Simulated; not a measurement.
Values are calculated unless marked as measured or tabulated.
Db2+, configuration [Rn] 5f14 7s1 7p2 (not the ground configuration). Level of theory: non-relativistic Kohn-Sham, PBEsol, spin-polarised, spherical densities, point nucleus; open shells are filled with parallel spins first (spin-orbit coupling, left out, can overturn this in heavy ions); relativity is left out, which matters for an element this heavy (a radial shooting solver on a logarithmic mesh with Libxc functionals).

Unscreened Slater integrals over Kohn-Sham orbitals (eV). They are taken over the spin-up orbitals.

integral     value
F0(7p,7p)   7.0003
F2(7p,7p)   3.9312
F0(7p,7s)   7.3962
G1(7p,7s)   5.0137
F0(7p,6p)   8.6329
F2(7p,6p)   2.4154
G0(7p,6p)  0.42813
G2(7p,6p)  0.61188
F0(7p,5f)   9.0569
F2(7p,5f)   1.3980
G2(7p,5f)  0.34587
G4(7p,5f)  0.31518
F0(7s,7s)   7.9103
F0(7s,6p)   9.5972
G1(7s,6p)  0.73865
F0(7s,5f)   10.128
G3(7s,5f)  0.39926
F0(6p,6p)   16.557
F2(6p,6p)   9.1310
F0(6p,5f)   19.653
F2(6p,5f)   7.4600
G2(6p,5f)   3.3740
G4(6p,5f)   2.7113
F0(5f,5f)   29.200
F2(5f,5f)   14.782
F4(5f,5f)   9.7877
F6(5f,5f)   7.2437

Derived for the open shells (J is the average intra-shell exchange parameter used in DFT+U). 7p: J = F2/5 = 0.7862 eV.

The calculation behind this took 0.3 s of wall time on one thread (processor not recorded).
